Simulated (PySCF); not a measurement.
Compound: C5H5NO2S.
Cartesian coordinates in Å at the PBE0-D3(BJ)/def2-SVP level; atoms count from 1:
```xyz
14
C5H5NO2S angstrom
N      0.430    2.613    1.200
C      0.368    1.743    0.440
C      0.258    0.662   -0.519
C     -1.158    0.077   -0.591
C     -1.224   -1.070    0.384
C     -0.068   -1.586    0.791
S      1.305   -0.779    0.014
O      1.658   -1.504   -1.200
O      2.318   -0.381    0.974
H      0.672    0.963   -1.492
H     -1.913    0.844   -0.365
H     -1.364   -0.293   -1.609
H     -2.193   -1.466    0.701
H      0.114   -2.433    1.455
```

Level: CAM-B3LYP/def2-SVPD in PySCF, non-relativistic, on one gas-phase PBE0-D3(BJ)/def2-SVP geometry that isn't relaxed in the solvent. The solvent is an IEF-PCM continuum (Bondi radii, 1.10 Å for H, scaled by 1.2). Only the electrostatic response of the medium enters.

Gas phase at CAM-B3LYP/def2-SVPD: HOMO -10.13 eV, LUMO -0.55 eV, dipole 6.06 D.

Question: What does the continuum do to the energy, the frontier levels and the dipole at CAM-B3LYP/def2-SVPD in benzene and acetone?

Answer: 
| solvent | ε | E(solvent) − E(gas) (kJ/mol) | polarisation term (kJ/mol) | distortion of the solute (kJ/mol) | HOMO (eV) | LUMO (eV) | dipole (D) |
| --- | --- | --- | --- | --- | --- | --- | --- |
| benzene | 2.271 | -29.69 | -32.78 | 3.09 | -9.95 | -0.27 | 6.97 |
| acetone | 20.49 | -63.01 | -77.46 | 14.45 | -9.77 | -0.03 | 8.05 |

The first energy column is the sum of the next two and covers electrostatics alone. From benzene to acetone the lowering changes by a factor 2.12, Onsager's factor (ε − 1)/(2ε + 1) by 2.02 and ε itself by 9.0.

Question: Which radius a makes the point-dipole formula ΔE = −[(ε − 1)/(2ε + 1)]·μ²/a³ give the value in acetone, with the gas-phase dipole?

Answer: μ = 2.385 au and |ΔE| = 0.02400 Eh give a = 2.54 Å; the farthest nucleus lies 3.08 Å from the centroid of the nuclei, so such a sphere wouldn't even hold the nuclei. The formula assumes a rigid point dipole at the centre of a sphere.

Question: Give the dipole vector in the frame of the coordinates (D, pointing from negative to positive charge), gas and acetone.

Answer: Gas (-5.49, -1.93, -1.69), solvent (-7.30, -2.34, -2.44). Its length changes by +33 % and its direction by 2°.

Question: How does the static polarisability (CAM-B3LYP/def2-SVPD, frozen core, with the continuum's full static response) change?

Answer: 
| medium | isotropic (au) | principal values (au) | ⟨r²⟩ of the electrons (bohr²) |
| --- | --- | --- | --- |
| gas | 83.0 | 71.5, 86.6, 90.8 | 1116.7 |
| benzene | 94.9 | 81.2, 99.1, 104.3 | 1117.2 |
| acetone | 111.4 | 95.7, 116.1, 122.4 | 1117.8 |

The isotropic value in acetone is 1.34 times the gas-phase one; no cavity-field correction is applied. ⟨r²⟩ is taken about the centre of nuclear charge.

The run took about 2 min of CPU time (one thread, shared machine). This is the whole response run at CAM-B3LYP/def2-SVPD in acetone, SCF included.
